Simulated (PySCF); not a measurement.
A series of related molecules.

All values: PBE0/pcSseg-1 (PySCF) at GFN2-xTB geometries, gas phase, one conformer each.

Task: Rank by the lowest IAO charge on any atom, highest value first.
A. `C#C[Si@@H]1C[SiH2][C@@H](F)[C@H]1F`
B. `C#C[C@@H]1CC[C@@H](F)[C@@H]1F`
C. `C#C[C@@H]1CN[SiH2][C@H](F)[C@H]1F`
D. `F[C@@H]1[C@H](F)[SiH2][SiH2][C@H]1C#C`
E. `C#C[C@@H]1C[SiH2][C@H](Cl)[C@H]1F`

Result: B (-0.327 e), D (-0.392 e), E (-0.540 e), C (-0.685 e), A (-0.833 e).

Task: Rank by HOMO energy, lowest first.
A. `C#C[C@@H]1CN[SiH2][C@H](F)[C@H]1F`
B. `C#C[C@@H]1C[SiH2][C@H](F)[Si@@H]1F`
C. `C#C[Si@@H]1C[SiH2][C@@H](F)[C@H]1F`
D. `C#C[C@@H]1C[SiH2][C@@H](F)[C@@H]1F`
E. `C#C[C@@H]1[SiH2][SiH2][C@@H](F)[C@H]1F`

Result: C (-8.12 eV), D (-7.87 eV), E (-7.72 eV), B (-7.49 eV), A (-6.92 eV).

Task: Rank by the highest IAO charge on any atom, lowest value first.
A. `C#C[C@@H]1[SiH2][SiH2][C@@H](F)[C@H]1F`
B. `C#C[C@@H]1C[SiH2][C@H](F)[Si@@H]1F`
C. `C#C[C@@H]1CN[SiH2][C@H](F)[C@H]1F`
D. `C#C[C@@H]1CC[C@@H](F)[C@@H]1F`
E. `C#C[C@@H]1C[SiH2][Si@@H](F)[C@H]1F`
F. `C#C[C@@H]1C[SiH2][C@@H](F)[C@@H]1F`

Result: D (+0.202 e), A (+0.454 e), F (+0.728 e), C (+0.885 e), E (+0.920 e), B (+1.223 e).

All values together:

```json
{"SMILES": "C#C[C@@H]1C[SiH2][C@@H](F)[C@@H]1F", "change": "parent", "formula": "C6H8F2Si", "μ (D)": "1.12", "HOMO (eV)": "-7.87", "LUMO (eV)": "0.31", "lowest IAO charge (e)": "-0.536 (C)", "highest IAO charge (e)": "+0.728 (Si)", "lowest Hirshfeld charge (e)": "-0.158 (C)", "highest Hirshfeld charge (e)": "+0.343 (Si)"}
{"SMILES": "C#C[C@@H]1C[SiH2][C@H](Cl)[C@H]1F", "change": "F replaced by Cl", "formula": "C6H8ClFSi", "μ (D)": "1.41", "HOMO (eV)": "-7.64", "LUMO (eV)": "0.09", "lowest IAO charge (e)": "-0.540 (C)", "highest IAO charge (e)": "+0.749 (Si)", "lowest Hirshfeld charge (e)": "-0.158 (C)", "highest Hirshfeld charge (e)": "+0.340 (Si)"}
{"SMILES": "C#C[C@@H]1[SiH2][SiH2][C@@H](F)[C@H]1F", "change": "C replaced by Si", "formula": "C5H8F2Si2", "μ (D)": "2.31", "HOMO (eV)": "-7.72", "LUMO (eV)": "-0.44", "lowest IAO charge (e)": "-0.392 (C)", "highest IAO charge (e)": "+0.454 (Si)", "lowest Hirshfeld charge (e)": "-0.121 (F)", "highest Hirshfeld charge (e)": "+0.252 (Si)"}
{"SMILES": "C#C[C@@H]1CC[C@@H](F)[C@@H]1F", "change": "Si replaced by C", "formula": "C7H8F2", "μ (D)": "1.59", "HOMO (eV)": "-7.88", "LUMO (eV)": "0.95", "lowest IAO charge (e)": "-0.327 (F)", "highest IAO charge (e)": "+0.202 (H)", "lowest Hirshfeld charge (e)": "-0.118 (C/F)", "highest Hirshfeld charge (e)": "+0.092 (H)"}
{"SMILES": "C#C[C@@H]1CN[SiH2][C@H](F)[C@H]1F", "change": "NH inserted into a C-Si bond", "formula": "C6H9F2NSi", "μ (D)": "1.74", "HOMO (eV)": "-6.92", "LUMO (eV)": "0.46", "lowest IAO charge (e)": "-0.685 (N)", "highest IAO charge (e)": "+0.885 (Si)", "lowest Hirshfeld charge (e)": "-0.244 (N)", "highest Hirshfeld charge (e)": "+0.362 (Si)"}
{"SMILES": "C#C[C@@H]1C[SiH2][C@H](F)C1(F)F", "change": "H on C replaced by F", "formula": "C6H7F3Si", "μ (D)": "2.72", "HOMO (eV)": "-7.98", "LUMO (eV)": "0.10", "lowest IAO charge (e)": "-0.538 (C)", "highest IAO charge (e)": "+0.739 (Si)", "lowest Hirshfeld charge (e)": "-0.157 (C)", "highest Hirshfeld charge (e)": "+0.344 (Si)"}
{"SMILES": "C#C[C@@H]1C[SiH2][C@H](F)[Si@@H]1F", "change": "C replaced by Si", "formula": "C5H8F2Si2", "μ (D)": "2.86", "HOMO (eV)": "-7.49", "LUMO (eV)": "-0.31", "lowest IAO charge (e)": "-0.532 (C)", "highest IAO charge (e)": "+1.223 (Si)", "lowest Hirshfeld charge (e)": "-0.193 (F)", "highest Hirshfeld charge (e)": "+0.446 (Si)"}
{"SMILES": "C#C[C@@H]1C[SiH2][C@@H](F)[C@@H]1[SiH2]F", "change": "SiH2 inserted into a C-F bond", "formula": "C6H10F2Si2", "μ (D)": "1.98", "HOMO (eV)": "-7.88", "LUMO (eV)": "-0.08", "lowest IAO charge (e)": "-0.546 (F)", "highest IAO charge (e)": "+1.085 (Si)", "lowest Hirshfeld charge (e)": "-0.211 (F)", "highest Hirshfeld charge (e)": "+0.420 (Si)"}
{"SMILES": "C#C[C@@H]1C[SiH2][Si@@H](F)[C@H]1F", "change": "C replaced by Si", "formula": "C5H8F2Si2", "μ (D)": "2.87", "HOMO (eV)": "-7.81", "LUMO (eV)": "-0.93", "lowest IAO charge (e)": "-0.529 (F)", "highest IAO charge (e)": "+0.920 (Si)", "lowest Hirshfeld charge (e)": "-0.207 (F)", "highest Hirshfeld charge (e)": "+0.341 (Si)"}
{"SMILES": "C#C[C@@H]1C[SiH2][C@H](F)[C@@H](F)[SiH2]1", "change": "SiH2 inserted into a C-C bond", "formula": "C6H10F2Si2", "μ (D)": "0.34", "HOMO (eV)": "-7.48", "LUMO (eV)": "0.45", "lowest IAO charge (e)": "-0.525 (C)", "highest IAO charge (e)": "+0.756 (Si)", "lowest Hirshfeld charge (e)": "-0.151 (C)", "highest Hirshfeld charge (e)": "+0.335 (Si)"}
{"SMILES": "C#C[Si@@H]1C[SiH2][C@@H](F)[C@H]1F", "change": "C replaced by Si", "formula": "C5H8F2Si2", "μ (D)": "3.35", "HOMO (eV)": "-8.12", "LUMO (eV)": "-0.53", "lowest IAO charge (e)": "-0.833 (C)", "highest IAO charge (e)": "+0.913 (Si)", "lowest Hirshfeld charge (e)": "-0.246 (C)", "highest Hirshfeld charge (e)": "+0.384 (Si)"}
```

Conformers: `[CH:1]#[C:2][C@@H:3]1[CH2:4][SiH2:5][C@@H:6]([F:7])[C@@H:8]1[F:9]` with C2–C3–C4–Si5 -162°, C3–C4–Si5–C6 14°, C4–Si5–C6–F7 -103°, Si5–C6–C8–F9 81°; `[CH:1]#[C:2][C@@H:3]1[CH2:4][SiH2:5][C@H:6]([Cl:7])[C@H:8]1[F:9]` with C2–C3–C4–Si5 -82°, C3–C4–Si5–C6 -18°, C4–Si5–C6–Cl7 112°, Si5–C6–C8–F9 -87°; `[CH:1]#[C:2][C@@H:3]1[SiH2:4][SiH2:5][C@@H:6]([F:7])[C@H:8]1[F:9]` with C2–C3–Si4–Si5 -97°, C3–Si4–Si5–C6 5°, Si4–Si5–C6–F7 -156°, Si5–C6–C8–F9 -56°; `[CH:1]#[C:2][C@@H:3]1[CH2:4][CH2:5][C@@H:6]([F:7])[C@@H:8]1[F:9]` with C2–C3–C4–C5 -165°, C3–C4–C5–C6 34°, C4–C5–C6–F7 -132°, C5–C6–C8–F9 105°; `[CH:1]#[C:2][C@@H:3]1[CH2:4][NH:5][SiH2:6][C@H:7]([F:8])[C@H:9]1[F:10]` with C2–C3–C4–N5 -60°, C3–C4–N5–Si6 -51°, C4–N5–Si6–C7 32°, N5–Si6–C7–F8 96°; `[CH:1]#[C:2][C@@H:3]1[CH2:4][SiH2:5][C@H:6]([F:7])[C:8]1([F:9])[F:10]` with C2–C3–C4–Si5 -83°, C3–C4–Si5–C6 -14°, C4–Si5–C6–F7 104°, Si5–C6–C8–F9 165°; `[CH:1]#[C:2][C@@H:3]1[CH2:4][SiH2:5][C@H:6]([F:7])[Si@@H:8]1[F:9]` with C2–C3–C4–Si5 -167°, C3–C4–Si5–C6 24°, C4–Si5–C6–F7 127°, Si5–C6–Si8–F9 88°; `[CH:1]#[C:2][C@@H:3]1[CH2:4][SiH2:5][C@@H:6]([F:7])[C@@H:8]1[SiH2:9][F:10]` with C6–C8–Si9–F10 -176°, C2–C3–C4–Si5 -82°, C3–C4–Si5–C6 -13°, C4–Si5–C6–F7 -135°, Si5–C6–C8–Si9 166°; `[CH:1]#[C:2][C@@H:3]1[CH2:4][SiH2:5][Si@@H:6]([F:7])[C@H:8]1[F:9]` with C2–C3–C4–Si5 -70°, C3–C4–Si5–Si6 -24°, C4–Si5–Si6–F7 -114°, Si5–Si6–C8–F9 -89°; `[CH:1]#[C:2][C@@H:3]1[CH2:4][SiH2:5][C@H:6]([F:7])[C@@H:8]([F:9])[SiH2:10]1` with C2–C3–C4–Si5 175°, C3–C4–Si5–C6 56°, C4–Si5–C6–F7 63°, Si5–C6–C8–F9 -59°; `[CH:1]#[C:2][Si@@H:3]1[CH2:4][SiH2:5][C@@H:6]([F:7])[C@H:8]1[F:9]` with C2–Si3–C4–Si5 -99°, Si3–C4–Si5–C6 11°, C4–Si5–C6–F7 -163°, Si5–C6–C8–F9 -63°.

Task: Give the shifts from the parent, `C#C[C@@H]1C[SiH2][C@@H](F)[C@@H]1F`.

Result: 
```json
{"SMILES": "C#C[C@@H]1C[SiH2][C@H](Cl)[C@H]1F", "change in μ (D)": "+0.29", "change in HOMO (eV)": "+0.23", "change in LUMO (eV)": "-0.22"}
{"SMILES": "C#C[C@@H]1[SiH2][SiH2][C@@H](F)[C@H]1F", "change in μ (D)": "+1.19", "change in HOMO (eV)": "+0.15", "change in LUMO (eV)": "-0.75"}
{"SMILES": "C#C[C@@H]1CC[C@@H](F)[C@@H]1F", "change in μ (D)": "+0.47", "change in HOMO (eV)": "-0.01", "change in LUMO (eV)": "+0.64"}
{"SMILES": "C#C[C@@H]1CN[SiH2][C@H](F)[C@H]1F", "change in μ (D)": "+0.62", "change in HOMO (eV)": "+0.95", "change in LUMO (eV)": "+0.15"}
{"SMILES": "C#C[C@@H]1C[SiH2][C@H](F)C1(F)F", "change in μ (D)": "+1.60", "change in HOMO (eV)": "-0.11", "change in LUMO (eV)": "-0.21"}
{"SMILES": "C#C[C@@H]1C[SiH2][C@H](F)[Si@@H]1F", "change in μ (D)": "+1.74", "change in HOMO (eV)": "+0.38", "change in LUMO (eV)": "-0.62"}
{"SMILES": "C#C[C@@H]1C[SiH2][C@@H](F)[C@@H]1[SiH2]F", "change in μ (D)": "+0.86", "change in HOMO (eV)": "-0.01", "change in LUMO (eV)": "-0.39"}
{"SMILES": "C#C[C@@H]1C[SiH2][Si@@H](F)[C@H]1F", "change in μ (D)": "+1.75", "change in HOMO (eV)": "+0.06", "change in LUMO (eV)": "-1.24"}
{"SMILES": "C#C[C@@H]1C[SiH2][C@H](F)[C@@H](F)[SiH2]1", "change in μ (D)": "-0.78", "change in HOMO (eV)": "+0.39", "change in LUMO (eV)": "+0.14"}
{"SMILES": "C#C[Si@@H]1C[SiH2][C@@H](F)[C@H]1F", "change in μ (D)": "+2.23", "change in HOMO (eV)": "-0.25", "change in LUMO (eV)": "-0.84"}
```

Timing: 11 timed runs behind this (PBE0/pcSseg-1 NMR shielding; inputs of 17 to 20 atoms) took 38 s to 1.8 min of wall time each (median 73 s), on one thread of Arm Neoverse N1 or Arm Neoverse V1. The hosts were shared with other jobs, which can slow a run.
